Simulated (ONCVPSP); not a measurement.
**einsteinium (Es): ONCV pseudisation with LDA (Perdew-Wang 92), scalar-relativistic reference atom.**

einsteinium, optimised norm-conserving Vanderbilt (ONCV), made with ONCVPSP 4.0.1 (LDA (Perdew-Wang 92), scalar-relativistic). Core [Xe] 4f14 5d10, reference 5f10 6s2 6p6 6d1 7s2. Waves: 6s+7s: rc 2.10 bohr, ncon 4, nbas 9, qcut 7.1 1/bohr, 2 projectors; 6p: rc 2.35 bohr, ncon 3, nbas 7, qcut 6.4 1/bohr, 2 projectors, debl 2.7 Ha; 6d: rc 4.00 bohr, ncon 5, nbas 9, qcut 3.1 1/bohr, 2 projectors, debl 2.6 Ha; 5f: rc 1.60 bohr, ncon 3, nbas 8, qcut 11.4 1/bohr, 2 projectors, debl 3.4 Ha. Local part: polynomial inside 1.40 bohr (lpopt 5, dvloc0 6 Ha). Core correction: none.

Poles of the logarithmic derivatives, all-electron (AE) and pseudo (PS). s: poles at -2.1, 4.0 (AE) and -2.1, 3.9 (PS) Ha. p: poles at -0.7, 4.1 (AE) and -0.7, 4.0 (PS) Ha. d: poles at 0.1, 1.4, 3.5 (AE) and 0.1, 1.4, 3.6 (PS) Ha. f: poles at 0.2 (AE) and 0.2 (PS) Ha. Test radii: s 2.13, p 2.38, d 4.06, f 1.63 bohr.

* Cutoffs needed: 49 Ha and 55 Ha (the cutoffs (Ha) at which the residual kinetic energy of the hardest occupied pseudo-wave falls to 1 and 0.1 mHa per electron)
* Ghost test: no bound ghost flagged; GHOST(+) flagged for s at 149.7 eV
* Largest excitation error: -118 meV (all-electron minus pseudo) for 5f11 6s2 6p6 6d0 7s2, out of 4 test configurations

Run time: the ONCVPSP run behind this took 5.9 s of wall time on one thread (processor not recorded).
